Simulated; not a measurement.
Results of a calculation; reference values are marked as such.
Species: Pu51+. Configuration: [Kr] 4d7. Code: a radial shooting solver on a logarithmic mesh with Libxc functionals. Model: Dirac Kohn-Sham, exchange-only PBE, spin-unpolarised, spherical densities, finite nucleus; open shells fill j = l - 1/2 first; Fermi nuclear charge, rms radius 5.8948 fm.

Unscreened Slater integrals over Kohn-Sham orbitals (hartree). Large and small components are both included.

\begin{tabular}{lr}
integral & value \\ \hline
F0(4d5/2,4d5/2) & 2.9278 \\
F2(4d5/2,4d5/2) & 1.4847 \\
F4(4d5/2,4d5/2) & 1.0117 \\
F0(4d5/2,4d3/2) & 2.9640 \\
F2(4d5/2,4d3/2) & 1.4983 \\
G2(4d5/2,4d3/2) & 1.4843 \\
G4(4d5/2,4d3/2) & 1.0121 \\
F0(4d5/2,4p3/2) & 2.8976 \\
F2(4d5/2,4p3/2) & 1.4716 \\
G1(4d5/2,4p3/2) & 1.8029 \\
G3(4d5/2,4p3/2) & 1.1618 \\
F0(4d5/2,4p1/2) & 3.0324 \\
G3(4d5/2,4p1/2) & 1.2175 \\
F0(4d3/2,4d3/2) & 3.0023 \\
F2(4d3/2,4d3/2) & 1.5157 \\
F0(4d3/2,4p3/2) & 2.9320 \\
F2(4d3/2,4p3/2) & 1.4806 \\
G1(4d3/2,4p3/2) & 1.7801 \\
G3(4d3/2,4p3/2) & 1.1520 \\
F0(4d3/2,4p1/2) & 3.0741 \\
G1(4d3/2,4p1/2) & 1.9658 \\
F0(4p3/2,4p3/2) & 2.8783 \\
F2(4p3/2,4p3/2) & 1.4859 \\
F0(4p3/2,4p1/2) & 3.0058 \\
G2(4p3/2,4p1/2) & 1.4572 \\
F0(4p1/2,4p1/2) & 3.1629 \\
\end{tabular}

The calculation behind this took 0.14 s of wall time on one thread (processor not recorded).
